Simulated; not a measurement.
Exchange energies: the exact (Fock) value of the Kohn-Sham orbitals and density-functional approximations, as 100 (|E| - |E exact|)/|E exact|, negative where the magnitude is too small. Species: Pb3+ [Xe] 4f14 5d10 6s1; Hs2+ [Rn] 5f14 6d5 7s1; Mg+ [Ne] 3s1. All-electron calculation, non-relativistic Kohn-Sham, exchange-only LDA, spin-polarised, spherical densities, point nucleus. Program: a radial shooting solver on a logarithmic mesh with Libxc functionals. Every spin shell is full or empty, so the densities are truly spherical. Functionals are evaluated on that one density, not self-consistently.

functional	Pb3+	Hs2+	Mg+
exact (hartree)	-358.249	-560.793	-15.7544
LDA	-3.77	-3.32	-8.54
B88	+0.05	+0.04	+0.16
PBEsol	-1.79	-1.60	-3.60
revPBE	-0.27	-0.27	+0.10
RPBE	-0.23	-0.25	+0.27
WC	-0.63	-0.56	-1.61
AM05	-3.57	-3.17	-7.32
B86b	-0.01	-0.04	+0.26
revTPSS	-0.91	-0.89	-0.16

Timing: 3 timed runs behind this took 0.16 to 0.52 s of wall time each, on one thread (processor not recorded).
